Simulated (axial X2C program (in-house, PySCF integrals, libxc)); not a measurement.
**Bond lengths and stretching modes, held linear, of BrPBr⁻**

Calculated with an in-house all-electron X2C program for linear molecules (integrals from PySCF): two-component X2C with atomic mean-field Coulomb and Gaunt terms, Gaussian nuclei, basis Br dyall-av3z, P dyall-v3z with contracted cores. Spin-free rows use the one-electron spin-free X2C Hamiltonian.

Masses Br 78.918, P 30.974, Br 78.918 u. States: 2c Ω = 1 (beyond evenly filled blocks: ω = -1/2, ω = 3/2); spin-free M_S = 1, Λ = 0 (beyond evenly filled blocks: π+α, π-α).

LDA, spin-free: energies above the lowest point

```tsv
r(Br–P) (Å)	r(P–Br) (Å)	E (meV)
2.4599	2.4599	1.05
2.4599	2.5230	0.00
2.4599	2.5861	16.02
2.5230	2.4599	0.00
2.5230	2.5230	7.49
2.5230	2.5861	31.46
2.5230	2.6492	68.15
2.5861	2.4599	16.02
2.5861	2.5230	31.46
2.5861	2.5861	62.83
2.6492	2.5230	68.15
2.6492	2.6492	156.32
```

Fit a quadratic surface with cubic terms in each bond: where is the minimum, and what are the two stretching wavenumbers?

At LDA, spin-free: bonds 2.482 and 2.482 Å; harmonic stretches 149.5 and 241.3 cm⁻¹; force constants 0.741, 0.741 and coupling 0.30 mdyn/Å.

The other levels and Hamiltonians give:

| Hamiltonian | level | r(Br–P) (Å) | r(P–Br) (Å) | lower stretch (cm⁻¹) | upper stretch (cm⁻¹) |
| --- | --- | --- | --- | --- | --- |
| 2c | PBE0 | 2.521 | 2.521 | 148.3 | 201.6 |
| 2c | LDA | 2.483 | 2.483 | 149.2 | 241.1 |
| spin-free | PBE0 | 2.520 | 2.520 | 148.5 | 201.7 |

Each state is one determinant, the lowest of a limited PBE0 search; the stretches come from a fit to these few points and carry an uncertainty of a few per cent. Other orders of the atoms were not compared. Left out for rough or failed fits: HF 2c, MP2 2c, HF spin-free, MP2 spin-free. For an anion the highest level of a functional can be positive, and the basis then holds the extra electron. The molecule was held linear; bending was not examined, so a bent shape may lie lower. Open-shell Ω = 0 determinants with evenly filled partner blocks cannot be reached by this program, so the Ω shown need not be the lowest component. Note: several unpaired electrons, one determinant need not be a pure state.

Time and hardware: 4 timed runs behind this (inputs of 3 atoms) needed 13 s of wall time each, on one thread of Arm Neoverse N1. The hosts were shared with other jobs, which can slow a run.
